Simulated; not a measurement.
Rn36+, configuration [Kr] 4d10 4f4. Calculated with a radial shooting solver on a logarithmic mesh with Libxc functionals: Dirac Kohn-Sham, LB94 model potential, spin-unpolarised, spherical densities, finite nucleus; open shells fill j = l - 1/2 first; Fermi nuclear charge, rms radius 5.6915 fm.

Spin-orbit splittings of the eigenvalues, e(l+1/2) - e(l-1/2), with zeta = 2 splitting/(2l+1) and mean radii in bohr:

| shell | occ. | splitting (eV) | zeta (eV) | <r> j=l-1/2 | <r> j=l+1/2 |
|---|---|---|---|---|---|
| 2p | 6 | 2771 | 1847 | 0.05090 | 0.06034 |
| 3p | 6 | 631.6 | 421.0 | 0.1524 | 0.1690 |
| 3d | 10 | 132.5 | 52.99 | 0.1464 | 0.1514 |
| 4p | 6 | 179.5 | 119.7 | 0.3386 | 0.3677 |
| 4d | 10 | 35.98 | 14.39 | 0.3594 | 0.3677 |
| 4f | 4 | 10.21 | 2.917 | 0.3417 | 0.3453 |
| 5p | 0 | 68.93 | 45.96 | 0.6240 | 0.6623 |

Run time: the calculation behind this needed 0.18 s on one thread (processor not recorded).
